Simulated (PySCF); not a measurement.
# [Ra(H2O)2]2+ at several levels of theory

Computed with PySCF 2.14.0 (density fitting, no spin-orbit coupling) at the geometry relaxed with PBE:

```xyz
7
[Ra(H2O)2]2+ (singlet)
Ra    0.0000    0.0000    0.0000
O     0.0000    0.0000    2.7404
H     0.5413    0.5413    3.3564
H    -0.5413   -0.5413    3.3564
O     0.0000    0.0000   -2.7404
H     0.5413   -0.5413   -3.3564
H    -0.5413    0.5413   -3.3564
```

```tsv
level	basis	state	HOMO (eV)	gap (eV)	charge on Ra1 (e)	dipole about the centre of mass (D)	largest force component (eV/Å)
PBE	Ra CRENBL with ECP78, O def2-SVP, H def2-SVP	singlet	-16.39	5.78	1.65	0.00	0.00
PBE0	the same	singlet	-18.30	8.43	1.71	0.00	0.64
BP86	the same	singlet	-16.50	6.05	1.66	0.00	0.05
HF	the same	singlet	-23.23	15.53	1.80	0.00	2.09
PBE	Ra CRENBL with ECP78, O def2-TZVP, H def2-TZVP	singlet	-16.68	6.06	1.81	0.00	0.44
PBE	Ra cc-pVDZ-X2C, O x2c-SVPall, H x2c-SVPall	singlet	-16.43	5.61	1.60	0.00	0.06
```

Charges are Mulliken's, which hang on the basis. The relaxation used the grid (50, 194), these runs (75, 302) or, all-electron (x2c bases, spin-free X2C Hamiltonian), (99, 590).

Problem. What does TPSSh with Ra CRENBL with ECP78, O def2-SVP, H def2-SVP give here?

Solution. state singlet, HOMO (eV) -17.26, gap (eV) 7.20, charge on Ra1 (e) 1.70, dipole about the centre of mass (D) 0.00, largest force component (eV/Å) 0.34. Time: 3.5 s on 2 threads of Arm Neoverse V2 (shared host), from an already converged density.

In the first row's basis the gap widens with exact exchange: 5.8 to 6.1 eV for PBE, BP86 (none); 7.2 to 8.4 eV for TPSSh, PBE0 (a fixed share); 15.5 eV for Hartree–Fock (rising or full at long range).

A frequency check found unstable modes (2, the lowest at -37 cm⁻¹), so the relaxed geometry is a saddle point, or these are noise.
